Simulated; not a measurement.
Polarisability of neutral thorium, [Rn] 6d2 7s2, at imaginary frequency. All-electron calculation, non-relativistic Kohn-Sham, LDA (Slater exchange, Perdew-Wang correlation), spin-polarised, spherical densities, point nucleus; open shells are filled with parallel spins first (spin-orbit coupling, left out, can overturn this in heavy ions); relativity is left out, which matters for an element this heavy. Program: a radial shooting solver on a logarithmic mesh with Libxc functionals. Response by self-consistent Sternheimer equations with the Hartree and adiabatic LDA kernel.

w (hartree)  alpha1(iw) (bohr^3)
0.00266                    209.0
0.0143                     205.5
0.0360                     188.3
0.0697                     150.0
0.118                      102.8
0.186                      64.55
0.280                      39.85
0.413                      24.94
0.605                      15.69
0.892                      9.625
1.35                       5.546
2.12                       2.922
3.59                       1.358
6.94                      0.4943
17.5                      0.1118

Static values: alpha1 = 209.2 bohr^3 (30.99 angstrom^3; uncoupled 444.1). C6 = 4017, triple-dipole C9 = 591000 atomic units. One-pole (London) frequency 4 C6 / (3 alpha1^2) = 0.122 hartree, against 0.127 for minus the highest occupied eigenvalue. The dipole shielding factor is 1.000, as the force sum rule N/Z = 1.000 demands. Recommended static value: 217 bohr^3 (Schwerdtfeger and Nagle, 2023 table).

Cost: the calculation behind this took 2.1 s of wall time on one thread (processor not recorded).
